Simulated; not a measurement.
A set of 12 reactions (atomization), with CCSD(T)/CBS values in kJ/mol:

```
                                                        reaction      ΔE
                 `C[C]1(F)[CH2][GeH2]1` → 3 C• + F• + Ge• + 7 H•  4345.5
               `[SiH3][SiH]1[AlH][S]1` → Al• + 5 H• + S• + 2 Si•  2557.7
                             `CB1C=C1CF` → B• + 4 C• + F• + 6 H•  5032.5
`[AlH2][NH][Si]1(Cl)CO1` → Al• + C• + Cl• + 5 H• + N• + O• + Si•  3903.8
                            `C=CC(=C)[SiH3]` → 4 C• + 8 H• + Si•  5106.2
             `[OH][SnH]([Cl])[Br]` → Br• + Cl• + 2 H• + O• + Sn•  1725.3
                  `O[SiH](Cl)CCl` → C• + 2 Cl• + 4 H• + O• + Si•  3203.5
            `[SnH3][CH]1[O][GeH2]1` → C• + Ge• + 6 H• + O• + Sn•  2899.8
                         `CO[SiH]OC`• → 2 C• + 7 H• + 2 O• + Si•  4476.2
                              `CC1(N)CC1=N` → 4 C• + 8 H• + 2 N•  5570.2
                                  `Cc1ccncc1` → 6 C• + 7 H• + N•  6408.0
                               `C#CC[SiH2]C` → 4 C• + 8 H• + Si•  5095.3
```

Program: an electronic-structure code. Geometries: PBE0-D4/def2-TZVP. ΔE: electronic, gas phase. CBS: MP2 limit from def2 TZ/QZ plus the TZ coupled-cluster correction, frozen cores. This one scheme is used for every species, atoms too. Functionals use def2-TZVPP. B3LYP here is the variant with VWN-RPA as its local correlation; programs differ in this. No spin–orbit coupling; open shells (•) take unrestricted orbitals. Spin–orbit coupling would lower the free atoms: a little for Al, B, C, Cl, F, O, S, Si; clearly for Br, Ge; strongly for Sn. Elements past krypton have def2 core potentials. For Br, Ge, Sn outer-core shells are correlated without core-valence functions, so the limit isn't a true one: a few kJ/mol of doubt a bond, and 10 to 20 or more in all where bonds break to atoms. Scalar relativity is left out up to krypton. Each species was taken in one conformer, which may not be the lowest.

**Question.** Give the mean, mean absolute and largest difference (level minus CCSD(T)/CBS, kJ/mol) for: PBE-D4, r2SCAN-D4, PBE0-D4, ωB97X-V, ωB97M-V, PBE, PBE0, B3LYP, MP2/def2-TZVPP, SCS-MP2/def2-TZVPP, CCSD/def2-TZVPP, CCSD(T)/def2-TZVPP, HF/def2-QZVPP, MP2/def2-QZVPP. (Estimate.)

**Answer.** The program gave:
```
             level     mean  mean absolute  largest
            PBE-D4     90.4           94.7    267.8
         r2SCAN-D4     15.3           23.0     65.4
           PBE0-D4     14.7           46.9    127.9
           ωB97X-V     12.2           16.9     37.7
           ωB97M-V      7.8           23.6     50.0
               PBE     65.3           79.3    233.7
              PBE0     -6.7           46.9     99.3
             B3LYP    -48.3           48.4    -95.2
    MP2/def2-TZVPP    -39.3           42.9    -81.9
SCS-MP2/def2-TZVPP    -65.5           65.5    -75.7
   CCSD/def2-TZVPP   -181.4          181.4   -279.1
CCSD(T)/def2-TZVPP   -112.2          112.2   -156.4
     HF/def2-QZVPP  -1154.7         1154.7  -1723.8
    MP2/def2-QZVPP     27.3           37.2    103.7
```

The largest T1 diagnostic in the set is 0.018, for Al• (customary mark 0.045).

CCSD(T)/CBS is a level of theory with its own doubt, and the functionals carry their triple-zeta basis error, so these figures describe this set and don't rank the functionals.

Wall-clock times of runs on species here (6 to 14 atoms): PBE-D4/def2-TZVPP single point (12 runs), 1.7 to 15 s each on 2 to 4 threads, plus one NVIDIA H100 GPU for one of the runs; r2SCAN-D4/def2-TZVPP single point (12 runs), 2.5 to 12 s each on 2 to 4 threads, plus one NVIDIA H100 GPU for one of the runs; wB97M-V/def2-TZVPP single point (12 runs), 6 to 25 s each on 2 to 4 threads, plus one NVIDIA H100 GPU for one of the runs; B97M-V/def2-TZVPP single point (5 runs), 7.5 to 17 s each on 2 to 4 threads, plus one NVIDIA H100 GPU for one of the runs; PBE0-D4/def2-TZVP relaxation (12 runs), 15 to 57 s each on 2 to 4 threads, plus one NVIDIA H100 GPU for 2 of the runs; CCSD(T)/def2-TZVPP single point (12 runs), 11 s to 6.5 min each on 2 to 4 threads, plus one NVIDIA H100 GPU for 2 of the runs. They ran on various AMD EPYC, Arm Neoverse and Intel Xeon processors (where recorded). Some hosts and some GPUs were shared, so the times are rough. The program was a development build.
